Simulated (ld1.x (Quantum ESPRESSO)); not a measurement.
## calcium: PAW pseudisation with BLYP, scalar-relativistic reference atom.

ld1.x (Quantum ESPRESSO) 7.5 was run on this input:

```
&input
   title='Ca', zed=20., rel=1, dft='BLYP', iswitch=3,
   config='[Ar] 3d0 4s1 4p0',
   nld=3, rlderiv=2.95, eminld=-6.0, emaxld=5.0, deld=0.02
 /
 &inputp
   pseudotype=3, lpaw=.true., tm=.true., lloc=-1, rcloc=1.25,
   nlcc=.true., rcore=1.30,
   which_augfun='GAUSS', rmatch_augfun=1.15,
   file_pseudopw='Ca.UPF', file_wfcaegen='ae.wfc', file_wfcncgen='nc.wfc', file_beta='beta', file_chi='chi', file_wfcusgen='us.wfc'
 /
6
3S  1  0   2.00   0.00  1.50  1.60  0.0
4S  2  0   1.00   0.00  1.50  1.60  0.0
3P  2  1   6.00   0.00  1.70  2.05  0.0
4P  3  1   0.00   0.00  1.70  2.05  0.0
3D  3  2   0.00   0.00  2.05  2.70  0.0
3D  3  2   0.00  -0.05  2.05  2.70  0.0
 &test
   configts(1)='3s2 3p6 3d0 4s1 4p0'
 /
```

Command:

```bash
ld1.x < Ca.in > Ca.out
```

Output (shortened: banner, matrices, multipoles, cross overlaps and the repeated all-electron block are left out):

```
Program LD1 v.7.5
     --------------------------- All-electron run ----------------------------

     Ca
     scalar relativistic calculation

     atomic number is 20.00
     dft =BLYP   lsd =0 sic =0 latt =0  beta=0.20 tr2=1.0E-14
     Exchange-correlation= BLYP
                           (   1   3   1   3   0   0   0)
     mesh =1169 r(mesh) =  99.90979 a.u. xmin = -7.00 dx = 0.01250
     1 Ry =  13.60569312 eV, c = 137.03599908

     n l     nl                  e(Ry)          e(Ha)          e(eV)
     1 0     1S 1( 2.00)      -290.9237      -145.4618     -3958.2185
     2 0     2S 1( 2.00)       -30.9637       -15.4818      -421.2822
     2 1     2P 1( 6.00)       -25.1261       -12.5631      -341.8584
     3 0     3S 1( 2.00)        -3.9486        -1.9743       -53.7239
     3 1     3P 1( 6.00)        -2.5484        -1.2742       -34.6721
     3 2     3D 1( 0.00)        -0.6078        -0.3039        -8.2694
     4 0     4S 1( 1.00)        -0.6604        -0.3302        -8.9852
     4 1     4P 1( 0.00)        -0.4335        -0.2168        -5.8985

     final scf error:  3.1E-15 reached in  21 iterations

     Etot =   -1360.672545 Ry,    -680.336273 Ha,  -18512.893092 eV

     Ekin =    1370.017585 Ry,     685.008793 Ha,   18640.038837 eV
     Encl =   -3221.744310 Ry,   -1610.872155 Ha,  -43834.064401 eV
     Eh   =     563.198070 Ry,     281.599035 Ha,    7662.700106 eV
     Exc  =     -72.143890 Ry,     -36.071945 Ha,    -981.567634 eV

     normalization and overlap integrals

     s(1S/1S) =  1.000000  <r> =   0.0768  <r2> =    0.0079  r(max) =   0.0500
     s(2S/2S) =  1.000000  <r> =   0.3645  <r2> =    0.1574  r(max) =   0.2987
     s(2P/2P) =  1.000000  <r> =   0.3278  <r2> =    0.1330  r(max) =   0.2477
     s(3S/3S) =  1.000000  <r> =   1.1548  <r2> =    1.5401  r(max) =   0.9918
     s(3P/3P) =  1.000000  <r> =   1.2683  <r2> =    1.8986  r(max) =   1.0427
     s(3D/3D) =  1.000000  <r> =   1.9847  <r2> =    5.1714  r(max) =   1.2421
     s(4S/4S) =  1.000000  <r> =   3.5737  <r2> =   14.5026  r(max) =   3.0934
     s(4P/4P) =  1.000000  <r> =   4.4067  <r2> =   22.1318  r(max) =   3.8258

     ------------------------ End of All-electron run ------------------------

     --------------------- Generating PAW atomic setup --------------------

      Generating local potential from pseudized AE potential:
      Matching radius rcloc =   1.2500

      Local pseudo, rcloc= 1.258 Estimated cut-off energy=    15.23 Ry

      Computing core charge for nlcc:

       r > 1.31 : true rho core
       r < 1.31 : rho core = a sin(br)/r    a=   0.03  b=   2.23

      Integrated core pseudo-charge :   0.02
      Wfc-us  3S rcutus= 1.615  Estimated cut-off energy=    19.86 Ry
      Wfc-us  4S rcutus= 1.615  Estimated cut-off energy=    37.68 Ry
      Wfc-us  3P rcutus= 2.074  Estimated cut-off energy=    19.54 Ry
      Wfc-us  4P rcutus= 2.074  Estimated cut-off energy=    36.78 Ry
      Wfc-us  3D rcutus= 2.730  Estimated cut-off energy=    15.53 Ry
      Wfc-us  3D rcutus= 2.730  Estimated cut-off energy=    26.17 Ry

     Required augmentation: GAUSS   radius:    1.150000
     Message from routine us2paw:
     GAUSS augmentation functions are ususally harder than BESSEL; use BESSEL instead unless you have discontinuity in local potential

     Estimated PAW energy = -133.398179 Ryd

     ------------------- End of pseudopotential generation -------------------

     Computing logarithmic derivative in   2.96103
     Message from routine run_pseudo:
     Warning: convergence not achieved
     Computing logarithmic derivative in   2.96103
     Computing the partial wave expansion
     R is outside the sphere for l=    0 j= 0.00
     R is outside the sphere for l=    0 j= 0.00
     R is outside the sphere for l=    1 j= 0.00
     R is outside the sphere for l=    1 j= 0.00
     R is outside the sphere for l=    2 j= 0.00
     R is outside the sphere for l=    2 j= 0.00

     ---------------------- Testing the pseudopotential ----------------------

     Ca
     scalar relativistic calculation

     atomic number is 20.00   valence charge is 10.00
     dft = SLA  LYP  B88  BLYP   lsd =0 sic =0 latt =0  beta=0.20 tr2=1.0E-14
     mesh =1169 r(mesh) =  99.90979 xmin = -7.00 dx = 0.01250

     n l     nl             e AE (Ry)        e PS (Ry)    De AE-PS (Ry)
     1 0     3S   1( 2.00)       -3.94863       -3.94863       -0.00001
     2 1     3P   1( 6.00)       -2.54835       -2.54835       -0.00001
     3 2     3D   1( 0.00)       -0.60779       -0.60779       -0.00000
     2 0     4S   1( 1.00)       -0.66040       -0.66039       -0.00001
     3 1     4P   1( 0.00)       -0.43353       -0.43353       -0.00000

     eps = 6.0E-14  iter =201

     Etot =   -1360.672545 Ry,    -680.336273 Ha,  -18512.893092 eV
     Etotps =  -133.398173 Ry,     -66.699087 Ha,   -1814.974609 eV

     Ekin =      89.334388 Ry,      44.667194 Ha,    1215.456273 eV
     Encl =    -202.678564 Ry,    -101.339282 Ha,   -2757.582345 eV
     Ehrt =      52.089903 Ry,      26.044952 Ha,     708.719239 eV
     Ecxc =     -72.143901 Ry,     -36.071950 Ha,    -981.567776 eV
     (Ecc =      -0.005128 Ry,      -0.002564 Ha,      -0.069772 eV)

     ---------------------- End of pseudopotential test ----------------------
```

The ghost test of this file was not conclusive. Its overlap operator is not positive definite in a basis up to 400 Ry (lowest eigenvalue p -0.62), so the file is unfit for use: the generalised eigenproblem breaks down once the basis is large enough, and its test numbers describe a broken file.

Generation and configuration tests took about 5.8 s on one core of a shared server CPU.

Transferability test of the new file with ld1.x, input:

```
&input
   title='Ca', zed=20., rel=1, dft='BLYP', iswitch=2,
   config='[Ar] 3d0 4s1 4p0'
 /
 &test
   file_pseudo='Ca.UPF', nconf=8,
   configts(1)='3s2 3p6 3d0 4s1 4p0',
   configts(2)='3s2 3p6 3d0 4s2 4p0',
   configts(3)='3s2 3p6 3d0 4s0 4p0',
   configts(4)='3s2 3p6 3d0 4s1.5 4p0',
   configts(5)='3s1 3p6 3d0 4s2 4p0',
   configts(6)='3s2 3p6 3d0 4s1 4p1',
   configts(7)='3s2 3p6 3d0 4s0 4p2',
   configts(8)='3s2 3p5 3d0 4s2 4p0'
 /
```

```bash
ld1.x < Ca.test.in > Ca.test.out
```

Pseudopotential blocks of its output, shortened (energy terms left out; the distinct warnings before each block abridged to one line each):

```
     Warning: convergence not achieved
     ---------------------- Testing the pseudopotential ----------------------

     n l     nl             e AE (Ry)        e PS (Ry)    De AE-PS (Ry)
     1 0     3S   1( 2.00)       -3.94863       -3.94863       -0.00001
     2 1     3P   1( 6.00)       -2.54835       -2.54835       -0.00001
     3 2     3D   1( 0.00)       -0.60779       -0.60779       -0.00000
     2 0     4S   1( 1.00)       -0.66040       -0.66039       -0.00001
     3 1     4P   1( 0.00)       -0.43353       -0.43353       -0.00000

     eps = 2.2E-13  iter =201

     Etot =   -1360.672545 Ry,    -680.336273 Ha,  -18512.893092 eV
     Etotps =  -133.398173 Ry,     -66.699087 Ha,   -1814.974609 eV

     ---------------------- End of pseudopotential test ----------------------

          ---------------------- Testing the pseudopotential ----------------------

     n l     nl             e AE (Ry)        e PS (Ry)    De AE-PS (Ry)
     1 0     3S   1( 2.00)       -3.43778       -3.43820        0.00042
     2 1     3P   1( 6.00)       -2.03991       -2.04020        0.00029
     3 2     3D   1( 0.00)       -0.13355       -0.13356        0.00000
     2 0     4S   1( 2.00)       -0.26566       -0.26568        0.00002
     3 1     4P   1( 0.00)       -0.09063       -0.09067        0.00004

     eps = 9.7E-15  iter =106

     Etot =   -1361.130435 Ry,    -680.565218 Ha,  -18519.123000 eV
     Etotps =  -133.856089 Ry,     -66.928045 Ha,   -1821.204872 eV
     dEtot_ae =      -0.457890 Ry
     dEtot_ps =      -0.457916 Ry,   Delta E=       0.000026 Ry

     ---------------------- End of pseudopotential test ----------------------

          Warning: convergence not achieved
     ---------------------- Testing the pseudopotential ----------------------

     n l     nl             e AE (Ry)        e PS (Ry)    De AE-PS (Ry)
     1 0     3S   1( 2.00)       -4.55893       -4.55839       -0.00054
     2 1     3P   1( 6.00)       -3.15372       -3.15344       -0.00028
     3 2     3D   1( 0.00)       -1.17296       -1.17308        0.00013
     2 0     4S   1( 0.00)       -1.09950       -1.09949       -0.00002
     3 1     4P   1( 0.00)       -0.81498       -0.81503        0.00005

     eps = 1.8E-12  iter =201

     Etot =   -1359.793535 Ry,    -679.896768 Ha,  -18500.933553 eV
     Etotps =  -132.519152 Ry,     -66.259576 Ha,   -1803.014919 eV
     dEtot_ae =       0.879010 Ry
     dEtot_ps =       0.879021 Ry,   Delta E=      -0.000011 Ry

     ---------------------- End of pseudopotential test ----------------------

          Warning: convergence not achieved
     ---------------------- Testing the pseudopotential ----------------------

     n l     nl             e AE (Ry)        e PS (Ry)    De AE-PS (Ry)
     1 0     3S   1( 2.00)       -3.67935       -3.67959        0.00024
     2 1     3P   1( 6.00)       -2.28054       -2.28071        0.00016
     3 2     3D   1( 0.00)       -0.35782       -0.35782       -0.00000
     2 0     4S   1( 1.50)       -0.45534       -0.45535        0.00001
     3 1     4P   1( 0.00)       -0.25346       -0.25349        0.00003

     eps = 1.2E-12  iter =201

     Etot =   -1360.950905 Ry,    -680.475453 Ha,  -18516.680373 eV
     Etotps =  -133.676547 Ry,     -66.838274 Ha,   -1818.762077 eV
     dEtot_ae =      -0.278360 Ry
     dEtot_ps =      -0.278374 Ry,   Delta E=       0.000014 Ry

     ---------------------- End of pseudopotential test ----------------------

          Warning: convergence not achieved
     ---------------------- Testing the pseudopotential ----------------------

     n l     nl             e AE (Ry)        e PS (Ry)    De AE-PS (Ry)
     1 0     3S   1( 1.00)       -4.51465       -4.50451       -0.01014  !
     2 1     3P   1( 6.00)       -3.08037       -3.07428       -0.00608  !
     3 2     3D   1( 0.00)       -1.01684       -1.01592       -0.00091
     2 0     4S   1( 2.00)       -0.79274       -0.79233       -0.00041
     3 1     4P   1( 0.00)       -0.52493       -0.52366       -0.00126

     eps = 1.2E-12  iter =201

     Etot =   -1357.166535 Ry,    -678.583268 Ha,  -18465.191394 eV
     Etotps =  -129.896393 Ry,     -64.948197 Ha,   -1767.330466 eV
     dEtot_ae =       3.506010 Ry
     dEtot_ps =       3.501780 Ry,   Delta E=       0.004230 Ry

     ---------------------- End of pseudopotential test ----------------------

          Warning: convergence not achieved
     ---------------------- Testing the pseudopotential ----------------------

     n l     nl             e AE (Ry)        e PS (Ry)    De AE-PS (Ry)
     1 0     3S   1( 2.00)       -3.53853       -3.53937        0.00084
     2 1     3P   1( 6.00)       -2.13933       -2.13980        0.00047
     3 2     3D   1( 0.00)       -0.21567       -0.21546       -0.00021
     2 0     4S   1( 1.00)       -0.31740       -0.31740        0.00000
     3 1     4P   1( 1.00)       -0.12916       -0.12920        0.00004

     eps = 1.4E-12  iter =201

     Etot =   -1360.948720 Ry,    -680.474360 Ha,  -18516.650637 eV
     Etotps =  -133.674401 Ry,     -66.837200 Ha,   -1818.732873 eV
     dEtot_ae =      -0.276175 Ry
     dEtot_ps =      -0.276227 Ry,   Delta E=       0.000053 Ry

     ---------------------- End of pseudopotential test ----------------------

          Warning: convergence not achieved
     ---------------------- Testing the pseudopotential ----------------------

     n l     nl             e AE (Ry)        e PS (Ry)    De AE-PS (Ry)
     1 0     3S   1( 2.00)       -3.62894       -3.63011        0.00117
     2 1     3P   1( 6.00)       -2.22826       -2.22872        0.00046
     3 2     3D   1( 0.00)       -0.28933       -0.28854       -0.00079
     2 0     4S   1( 0.00)       -0.36059       -0.36050       -0.00009
     3 1     4P   1( 2.00)       -0.16124       -0.16127        0.00003

     eps = 3.9E-13  iter =201

     Etot =   -1360.754698 Ry,    -680.377349 Ha,  -18514.010834 eV
     Etotps =  -133.480451 Ry,     -66.740225 Ha,   -1816.094048 eV
     dEtot_ae =      -0.082153 Ry
     dEtot_ps =      -0.082277 Ry,   Delta E=       0.000125 Ry

     ---------------------- End of pseudopotential test ----------------------

          Warning: convergence not achieved
     ---------------------- Testing the pseudopotential ----------------------

     n l     nl             e AE (Ry)        e PS (Ry)    De AE-PS (Ry)
     1 0     3S   1( 2.00)       -4.47959       -4.47357       -0.00601  !
     2 1     3P   1( 5.00)       -3.04836       -3.04424       -0.00411
     3 2     3D   1( 0.00)       -0.99172       -0.98955       -0.00217
     2 0     4S   1( 2.00)       -0.78975       -0.78949       -0.00026
     3 1     4P   1( 0.00)       -0.52327       -0.52313       -0.00014

     eps = 1.6E-13  iter =201

     Etot =   -1358.599312 Ry,    -679.299656 Ha,  -18484.685320 eV
     Etotps =  -131.326163 Ry,     -65.663082 Ha,   -1786.783475 eV
     dEtot_ae =       2.073233 Ry
     dEtot_ps =       2.072010 Ry,   Delta E=       0.001223 Ry

     ---------------------- End of pseudopotential test ----------------------
```
